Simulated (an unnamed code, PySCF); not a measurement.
methoxysilylmethanol (C2H8O2Si), SMILES CO[SiH2]CO. Atoms are numbered in the order given.

```xyz
13

C      2.6578     0.2685     0.2559
O      1.4215    -0.0232    -0.3298
Si    -0.0559     0.1444     0.4192
C     -1.3919    -0.4682    -0.7634
O     -2.6720    -0.2108    -0.2157
H      2.8257    -0.3090     1.1842
H      2.7581     1.3424     0.5007
H      3.4584     0.0081    -0.4533
H     -0.0875    -0.6180     1.7066
H     -0.3368     1.5863     0.7345
H     -1.3047    -1.5595    -0.8879
H     -1.2610    -0.0375    -1.7759
H     -2.8010     0.7432    -0.1941
```
Charge 0, spin multiplicity 1.

Geometry: PBE0-D3(BJ)/def2-SVP. Other conformers were not sampled.

Two levels are set side by side: PBE-D3(BJ)/def2-SVP (unnamed code) and PBE0-D3(BJ)/def2-SVP (unnamed code). Each level has its own optimised geometry; the coordinates shown are those of the second. Frequencies come from the Hessian of PySCF at each geometry. Differences are taken from unrounded values.

```tsv
quantity	PBE0-D3(BJ)	PBE-D3(BJ)	PBE-D3(BJ) minus PBE0-D3(BJ)
mean bond length (Å)	1.321	1.333	0.012
bond C1–O2 (Å)	1.399	1.413	0.014
bond O2–Si3 (Å)	1.665	1.682	0.018
bond Si3–C4 (Å)	1.887	1.898	0.012
bond C4–O5 (Å)	1.416	1.432	0.016
bond C1–H6 (Å)	1.106	1.115	0.009
bond C1–H7 (Å)	1.106	1.115	0.009
bond C1–H8 (Å)	1.101	1.110	0.009
bond Si3–H9 (Å)	1.497	1.508	0.011
bond Si3–H10 (Å)	1.502	1.515	0.012
bond C4–H11 (Å)	1.102	1.110	0.008
bond C4–H12 (Å)	1.108	1.117	0.009
bond O5–H13 (Å)	0.963	0.975	0.012
highest harmonic wavenumber (cm⁻¹)	3879	3694	-185
mean harmonic wavenumber (cm⁻¹)	1355	1306	-49
zero-point energy (kcal/mol)	63.91	61.61	-2.29
```

GGA bonds tend to be longer and softer than those of functionals with exact exchange. Differences between two approximate levels are no errors against the true value.
